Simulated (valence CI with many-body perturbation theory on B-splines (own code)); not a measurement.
## Ladder of approximations for Ds LX

Calculated by valence CI with perturbative core correlation (CI+MBPT): five valence electrons over a frozen Dirac-Fock core [Kr] 4d10, radial functions for each j: 7 s, 7 p, 7 d, 7 f, 4 g, 2 h, with the one-electron correlation potential Σ1, the two-electron term Σ2, the three-electron term Σ3, Breit, model QED; selected CI, second order for the rest (own B-spline code, finite nucleus).

No measured spectrum was set against this ion. As an estimate, large intervals hold to a few tenths of a per cent, small ones and those within an open d or f shell to about a per cent. Among the levels kept, up to 460 cm⁻¹ of a level comes from second order outside the variational space, and about a tenth of that is noise between levels of different J, which matters for small intervals. Only levels of the ground parity were solved; by the run's estimate the other parity begins above the list, which can be wrong where configurations are misplaced. The start configuration was taken from a lighter ion of the sequence.

Each rung adds one term. CI alone is the Dirac-Coulomb CI over the frozen core; QED comes last and gives the full result, which names the levels. Energies are above (4f5/2^5) J=5/2 on the same rung, in cm⁻¹.

Levels are named by their leading jj configuration (3d3/2^4 stands for four electrons in 3d with j = 3/2), which in mixed levels can hold well under half, so a name can repeat and another be missing. Letters in brackets count levels of one name in rising energy.

```
                       Level  CI alone    + Σ1    + Σ2    + Σ3  + Breit    Full
   (4f5/2^4 4f7/2) J=7/2 [a]    274611  276426  281166  281612   272390  273502
   (4f5/2^4 4f7/2) J=5/2 [a]    288306  290128  294128  294407   286192  287297
   (4f5/2^4 4f7/2) J=3/2 [a]    296418  298245  302458  302792   294811  295918
       (4f5/2^4 4f7/2) J=1/2    318760  320632  324652  324541   315663  316790
      (4f5/2^4 4f7/2) J=15/2    334401  336252  341169  340852   319609  320711
   (4f5/2^4 4f7/2) J=9/2 [a]    340537  342450  346055  346392   332709  333848
  (4f5/2^4 4f7/2) J=11/2 [a]    355829  357738  360740  361174   345653  346781
      (4f5/2^4 4f7/2) J=13/2    366079  368008  370823  370818   352189  353324
   (4f5/2^4 4f7/2) J=7/2 [b]    381412  383425  385182  385612   373554  374738
   (4f5/2^4 4f7/2) J=9/2 [b]    410090  412120  412302  412734   399356  400533
   (4f5/2^4 4f7/2) J=5/2 [b]    423954  425945  424550  426165   417139  418284
  (4f5/2^4 4f7/2) J=11/2 [b]    444173  446233  445087  446377   431641  432822
   (4f5/2^4 4f7/2) J=3/2 [b]    446916  448904  445538  448114   439244  440378
   (4f5/2^4 4f7/2) J=7/2 [c]    558652  560845  555597  557312   548199  549412
 (4f5/2^3 4f7/2^2) J=9/2 [a]    582535  586133  594745  595336   576787  578970
 (4f5/2^3 4f7/2^2) J=5/2 [a]    594612  598268  606565  606765   590284  592498
(4f5/2^3 4f7/2^2) J=15/2 [a]    613678  617354  626809  626966   598360  600580
 (4f5/2^3 4f7/2^2) J=7/2 [a]    605619  609196  616257  616892   599811  601969
 (4f5/2^3 4f7/2^2) J=3/2 [a]    608283  611960  620535  620964   604190  606411
(4f5/2^3 4f7/2^2) J=11/2 [a]    615883  619590  627932  628419   605631  607868
     (4f5/2^3 4f7/2^2) J=1/2    610400  614037  622213  622430   606854  609047
(4f5/2^3 4f7/2^2) J=13/2 [a]    626798  630515  638569  638913   613259  615496
(4f5/2^3 4f7/2^2) J=17/2 [a]    634806  638486  647548  647747   615478  617689
 (4f5/2^3 4f7/2^2) J=5/2 [b]    634640  638251  644210  644819   628497  630659
 (4f5/2^3 4f7/2^2) J=7/2 [b]    647785  651517  659027  659599   638920  641155
 (4f5/2^3 4f7/2^2) J=9/2 [b]    652680  656383  662406  663084   642061  644275
(4f5/2^3 4f7/2^2) J=15/2 [b]    667666  671403  678735  678841   648983  651211
    (4f5/2^3 4f7/2^2) J=21/2    678995  682717  691076  691497   649667  651882
    (4f5/2^3 4f7/2^2) J=19/2    676525  680273  688446  688665   650711  652944
 (4f5/2^3 4f7/2^2) J=3/2 [b]    659219  662899  668509  669026   652245  654440
 (4f5/2^3 4f7/2^2) J=9/2 [c]    666038  669787  676823  677373   655095  657332
```

Task: How does the ionisation energy move along the ladder, and which term matters most?

Result: CI alone 3693.5, + Σ1 3697.4, + Σ2 3712.8, + Σ3 3712.9, + Breit 3710.3, + QED 3710.6 eV. The largest step is Σ2, 15.4 eV.

Time and hardware: the run behind this took 7.6 min of wall time on one thread of Arm Neoverse V1. The host was shared, so the time is rough.
